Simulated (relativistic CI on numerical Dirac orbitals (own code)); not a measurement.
**Electric-dipole transitions in Th LV**

These numbers are calculated, not measured: Dirac-Coulomb-Breit CI, orbitals from a KLI potential per configuration, model QED, unscaled Slater integrals (own radial code, finite nucleus).

Configuration list (outside the closed core [Ar] 3d10): 4s²4p⁶, 4s²4p⁵4d, 4s²4p⁵4f, 4s4p⁶4d, 4s4p⁶4f, 4p⁶4d4f, 4s²4p⁵5s, 4s²4p⁵5p, 4s²4p⁵5d, 4s4p⁶5s, 4s²4p⁵5f, 4s4p⁶5p, 4s²4p⁵5g, 4s4p⁶5d, 4p⁶4f5s, 4s²4p⁵6s, 4s4p⁶5f, 4s²4p⁵6p, 4s4p⁶5g, 4s²4p⁵6d, 4s²4p⁵6f, 4p⁶4d², 4p⁵4d³, 4p⁵4d²4f, 4p⁵4d²5s, 4p⁵4d²5p, 4p⁶4f², 4p⁵4d4f², 4p⁵4f³, 4p⁵4f²5s, 4p⁵4f²5p, 4p⁶4d5s, 4p⁵4d4f5s, 4p⁵4d5s², 4p⁵4d5s5p. Double excitations out of closed p, d and f shells are left out; levels of such configurations are missing from the list, as are those of other unlisted configurations, and high levels can miss mixing partners. These lack a partner that the ground configuration has and come out too high: 4s²4p⁵5d, 4s²4p⁵5f, 4s²4p⁵5g, 4s²4p⁵6s, 4s²4p⁵6p.

| λ vac (nm) | Lower | Upper | A (s⁻¹) | E lower (10³ cm⁻¹) | E upper (10³ cm⁻¹) |
| --- | --- | --- | --- | --- | --- |
| 0.83135 | 4s²4p⁶ ¹S0 [1] | 4s²4p⁵5d ¹P°1 [59] | 2.96e+13 | 0.0 | 12028.7 |
| 0.89121 | 4s²4p⁵4d ³F°2 [10] | 4s²4p⁵5f ³G3 [277] | 2.65e+13 | 3875.5 | 15096.2 |
| 0.89396 | 4s²4p⁵4d ³D°2 [5] | 4s²4p⁵5f ³F3 [95] | 2.09e+13 | 1762.6 | 12948.8 |
| 0.89472 | 4s²4p⁵4d ³F°3 [4] | 4s²4p⁵5f ³G4 [92] | 2.61e+13 | 1746.0 | 12922.7 |
| 0.92330 | 4s²4p⁵4d ³F°4 [6] | 4s²4p⁵5f ³G5 [99] | 2.90e+13 | 2147.6 | 12978.3 |
| 0.92396 | 4s²4p⁵4d ³P°2 [16] | 4s²4p⁵5f ³D3 [301] | 2.71e+13 | 4325.9 | 15148.9 |
| 0.92406 | 4s²4p⁵4d ¹D°2 [7] | 4s²4p⁵5f ¹F3 [103] | 2.42e+13 | 2175.9 | 12997.7 |
| 0.92518 | 4s²4p⁵4d ³F°3 [17] | 4s²4p⁵5f ³G4 [308] | 2.90e+13 | 4353.2 | 15161.9 |
| 0.92763 | 4s²4p⁵4d ³D°3 [8] | 4s²4p⁵5f ³F4 [106] | 2.55e+13 | 2233.7 | 13013.9 |
| 1.0621 | 4s²4p⁵4f ³D1 [12] | 4s²4p⁵5g ³F°2 [161] | 4.21e+13 | 4189.0 | 13604.7 |
| 1.0658 | 4s²4p⁵4f ³D2 [13] | 4s²4p⁵5g ³F°3 [164] | 3.84e+13 | 4252.5 | 13635.0 |
| 1.0674 | 4s²4p⁵4f ³G4 [14] | 4s²4p⁵5g ³H°5 [163] | 5.04e+13 | 4264.3 | 13633.1 |
| 1.0679 | 4s²4p⁵4f ³F3 [15] | 4s²4p⁵5g ³G°4 [166] | 4.31e+13 | 4299.8 | 13664.1 |
| 1.0778 | 4s²4p⁵4f ¹F3 [19] | 4s²4p⁵5g ¹G°4 [167] | 4.71e+13 | 4398.0 | 13675.8 |
| 1.0782 | 4s²4p⁵4f ³G5 [18] | 4s²4p⁵5g ³H°6 [165] | 5.18e+13 | 4367.8 | 13642.7 |
| 1.0808 | 4s²4p⁵4f ³F4 [20] | 4s²4p⁵5g ³G°5 [169] | 4.88e+13 | 4442.5 | 13694.9 |
| 1.0821 | 4s²4p⁵4f ¹D2 [21] | 4s²4p⁵5g ¹F°3 [170] | 4.49e+13 | 4454.3 | 13695.2 |
| 2.4447 | 4s²4p⁶ ¹S0 [1] | 4s²4p⁵4d ¹P°1 [11] | 7.65e+12 | 0.0 | 4090.6 |
| 2.4456 | 4p⁶4d² ¹G4 [44] | 4p⁵4d³ ¹G°4 [258] | 8.71e+12 | 10949.6 | 15038.5 |
| 2.8526 | 4s²4p⁵4d ³F°3 [4] | 4s4p⁶4d ³D2 [23] | 3.70e+12 | 1746.0 | 5251.6 |
| 2.8629 | 4s²4p⁵4f ³G5 [18] | 4s4p⁶4f ³F°4 [32] | 3.41e+12 | 4367.8 | 7860.8 |
| 2.8649 | 4s²4p⁵4d ³F°4 [6] | 4s4p⁶4d ³D3 [24] | 3.31e+12 | 2147.6 | 5638.1 |
| 2.8669 | 4s²4p⁵4f ³G4 [14] | 4s4p⁶4f ³F°3 [31] | 3.42e+12 | 4264.3 | 7752.3 |
| 3.6909 | 4p⁶4d² ³F2 [38] | 4p⁶4d4f ³G°3 [127] | 3.81e+12 | 10462.5 | 13171.9 |
| 3.8341 | 4p⁶4d² ¹G4 [44] | 4p⁶4d4f ¹H°5 [154] | 2.34e+12 | 10949.6 | 13557.8 |
| 3.9412 | 4s²4p⁵4d ³D°2 [5] | 4s²4p⁵4f ³F3 [15] | 7.28e+11 | 1762.6 | 4299.8 |
| 3.9710 | 4s²4p⁵4d ³F°3 [4] | 4s²4p⁵4f ³G4 [14] | 8.82e+11 | 1746.0 | 4264.3 |
| 4.1289 | 4s²4p⁶ ¹S0 [1] | 4s²4p⁵4d ¹P°1 [9] | 2.01e+12 | 0.0 | 2421.9 |
| 4.5042 | 4s²4p⁵4d ³F°4 [6] | 4s²4p⁵4f ³G5 [18] | 6.50e+11 | 2147.6 | 4367.8 |
| 4.5274 | 4s²4p⁵4d ³D°3 [8] | 4s²4p⁵4f ³F4 [20] | 5.96e+11 | 2233.7 | 4442.5 |

Terms are leading LS components. Brackets give the number of a level in order of energy, since labels repeat. The list gives strong lines, with weight on those to low levels, without lines whose two gauges differ by over a factor of 2.5, among the lowest 400 of 2891 levels, so that lines to higher ones, which can be the strongest, are missing. Levels whose partners in the same complex of configurations lie outside the list can be far off, and so can their lines. Rates are taken at the computed energies, electric ones in the length gauge.

At this charge energies of transitions that change n are usually good to better than 1 %, and those within a shell (Δn = 0) to a few per cent.

LS names give the leading component of a level, which can be under half, so a name can repeat, a term be missing and a line seem to break the LS rules.

The calculation behind this needed 3.6 s of wall time on one thread of Intel Xeon 6975P-C (Granite Rapids). The host was shared with other jobs.
